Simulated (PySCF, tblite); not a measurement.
Isomers of C4H9F3N2Si, one GFN2-xTB conformer each. Single-point energies are computed at PBE0/pcSseg-1 (PySCF, gas phase, no added dispersion term), electronic only.

```json
{"SMILES": "C/C(=C\\C(F)(F)F)[SiH](N)N", "GFN2-xTB relative energy (kJ/mol)": "143.6"}
{"SMILES": "CC/C(=N/[SiH2]N)C(F)(F)F", "GFN2-xTB relative energy (kJ/mol)": "92.1"}
{"SMILES": "N[SiH2]NC/C=C/C(F)(F)F", "GFN2-xTB relative energy (kJ/mol)": "125.4"}
{"SMILES": "CC/C(=N\\[SiH2]N)C(F)(F)F", "GFN2-xTB relative energy (kJ/mol)": "96.9"}
{"SMILES": "C[C@@H]1N[SiH2]N[C@@H]1C(F)(F)F", "GFN2-xTB relative energy (kJ/mol)": "0.0"}
```

Conformers: `[CH3:1]/[C:2](=[CH:3]\[C:4]([F:5])([F:6])[F:7])[SiH:8]([NH2:9])[NH2:10]` with C1–C2–Si8–N9 -141°, C2–Si8–N9–H 50° and -173°, C2–Si8–N10–H 73° and -65°; `[CH3:1][CH2:2]/[C:3](=[N:4]/[SiH2:5][NH2:6])[C:7]([F:8])([F:9])[F:10]` with C1–C2–C3–N4 0°, C3–N4–Si5–N6 -138°, N4–Si5–N6–H -175° and -37°; `[NH2:1][SiH2:2][NH:3][CH2:4]/[CH:5]=[CH:6]/[C:7]([F:8])([F:9])[F:10]` with H–N1–Si2–N3 -51° and 173°, N1–Si2–N3–C4 -56°, Si2–N3–C4–C5 -87°, N3–C4–C5–C6 2°; `[CH3:1][CH2:2]/[C:3](=[N:4]\[SiH2:5][NH2:6])[C:7]([F:8])([F:9])[F:10]` with C1–C2–C3–N4 -80°, C3–N4–Si5–N6 -136°, N4–Si5–N6–H -34° and -172°; `[CH3:1][C@@H:2]1[NH:3][SiH2:4][NH:5][C@@H:6]1[C:7]([F:8])([F:9])[F:10]` with C1–C2–N3–Si4 -151°, C2–N3–Si4–N5 7°, N3–Si4–N5–C6 17°, Si4–N5–C6–C7 89°.

Q: What does PBE0/pcSseg-1 give for the same structures?

A: 
```
                         SMILES  PBE0/pcSseg-1 E (Eh)  PBE0/pcSseg-1 (kJ/mol)  GFN2-xTB (kJ/mol)  point group
      C/C(=C\C(F)(F)F)[SiH](N)N            -855.64666                     0.0              143.6           C1
C[C@@H]1N[SiH2]N[C@@H]1C(F)(F)F            -855.64112                    14.6                0.0           C1
       CC/C(=N/[SiH2]N)C(F)(F)F            -855.62666                    52.5               92.1           C1
       CC/C(=N\[SiH2]N)C(F)(F)F            -855.62554                    55.4               96.9           C1
         N[SiH2]NC/C=C/C(F)(F)F            -855.62534                    56.0              125.4           C1
```

GFN2-xTB puts C[C@@H]1N[SiH2]N[C@@H]1C(F)(F)F lowest instead; measured from each level's own lowest isomer, the values differ by up to 143.6 kJ/mol (C/C(=C\C(F)(F)F)[SiH](N)N: 143.6 against 0.0). As drawn, the lowest has an Si–C bond, which the highest lacks. Neighbours about 10 kJ/mol apart or less (CC/C(=N/[SiH2]N)C(F)(F)F and CC/C(=N\[SiH2]N)C(F)(F)F; CC/C(=N\[SiH2]N)C(F)(F)F and N[SiH2]NC/C=C/C(F)(F)F) can change places with a better method, another conformer or zero-point energy. CC/C(=N/[SiH2]N)C(F)(F)F and CC/C(=N\[SiH2]N)C(F)(F)F are stereoisomers, 2.9 kJ/mol apart in the conformers taken.

Q: Which frontier levels, dipoles and rotational constants go with these structures?

A: 
| SMILES | HOMO (eV, PBE0/pcSseg-1) | LUMO (eV) | dipole (D) | A, B, C (MHz) |
| --- | --- | --- | --- | --- |
| C/C(=C\C(F)(F)F)[SiH](N)N | -7.40 | -0.90 | 3.02 | 1978, 564.5, 534.3 |
| C[C@@H]1N[SiH2]N[C@@H]1C(F)(F)F | -6.79 | 0.43 | 2.14 | 1683, 1080, 823.6 |
| CC/C(=N/[SiH2]N)C(F)(F)F | -7.37 | -1.14 | 1.99 | 1332, 880.3, 609.9 |
| CC/C(=N\[SiH2]N)C(F)(F)F | -7.42 | -1.22 | 2.77 | 1599, 713.3, 566.1 |
| N[SiH2]NC/C=C/C(F)(F)F | -7.26 | -0.42 | 3.80 | 2345, 446.2, 425.8 |

Q: What happens when harmonic zero-point energies from GFN2-xTB frequencies are added?

A: 
```
                         SMILES  ZPE (kJ/mol)  electronic (kJ/mol)  with ZPE (kJ/mol)
      C/C(=C\C(F)(F)F)[SiH](N)N         347.6                  0.0                0.0
C[C@@H]1N[SiH2]N[C@@H]1C(F)(F)F         354.9                 14.6               21.9
       CC/C(=N/[SiH2]N)C(F)(F)F         344.2                 52.5               49.1
       CC/C(=N\[SiH2]N)C(F)(F)F         345.1                 55.4               53.0
         N[SiH2]NC/C=C/C(F)(F)F         344.4                 56.0               52.8
```

The zero-point energies span 10.7 kJ/mol. The lowest isomer stays, but the order above it changes.

Wall time of the runs with 19 atoms in the input: PBE0/pcSseg-1 NMR shielding in PySCF (5 runs), 43 s to 1.7 min each. They ran on one thread of Arm Neoverse N1 or Intel Xeon at 2.6 GHz. Each time covers all that its run computed. The hosts were shared with other jobs.
